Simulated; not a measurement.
The numbers below are computed, except where a source is named.
Polarisability of neutral rutherfordium, [Rn] 5f14 6d2 7s2, at imaginary frequency. Level of theory: non-relativistic Kohn-Sham, LDA (Slater exchange, Perdew-Wang correlation), spin-polarised, spherical densities, point nucleus; open shells are filled with parallel spins first (spin-orbit coupling, left out, can overturn this in heavy ions); relativity is left out, which matters for an element this heavy (a radial shooting solver on a logarithmic mesh with Libxc functionals). Response by self-consistent Sternheimer equations with the Hartree and adiabatic LDA kernel.

w (hartree)  alpha1(iw) (bohr^3)
0.00266                    144.0
0.0143                     142.3
0.0360                     133.5
0.0697                     112.0
0.118                      81.57
0.186                      53.21
0.280                      33.14
0.413                      20.60
0.605                      12.94
0.892                      8.130
1.35                       4.955
2.12                       2.807
3.59                       1.401
6.94                      0.5475
17.5                      0.1251

Static values: alpha1 = 144.1 bohr^3 (21.35 angstrom^3; uncoupled 299.5). C6 = 2249, triple-dipole C9 = 228200 atomic units. One-pole (London) frequency 4 C6 / (3 alpha1^2) = 0.144 hartree, against 0.142 for minus the highest occupied eigenvalue. The dipole shielding factor is 0.999, as the force sum rule N/Z = 1.000 demands. Recommended static value: 112 bohr^3 (Schwerdtfeger and Nagle, 2023 table).

The run behind this needed 4 s on one thread (processor not recorded).
